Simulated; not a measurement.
Ne I, configuration [Ne]. All-electron calculation, scalar-relativistic Kohn-Sham, SCAN, spin-polarised, spherical densities, finite nucleus; meta-GGA in the generalised Kohn-Sham scheme; Fermi nuclear charge, rms radius 3.0055 fm. Program: a radial shooting solver on a logarithmic mesh with Libxc functionals.

X-ray form factor f0, the Fourier transform of the density (f0(0) = 10):

sin(theta)/lambda (1/angstrom)  f0 (electrons)
0.05                                     9.826
0.1                                      9.337
0.15                                     8.620
0.2                                      7.779
0.25                                     6.904
0.3                                      6.063
0.4                                      4.618
0.5                                      3.548
0.6                                      2.807
0.8                                      1.984
1                                        1.615
1.25                                     1.381
1.5                                      1.217
2                                        0.927

Run time: the run behind this took 0.16 s (wall time) on one thread (processor not recorded).
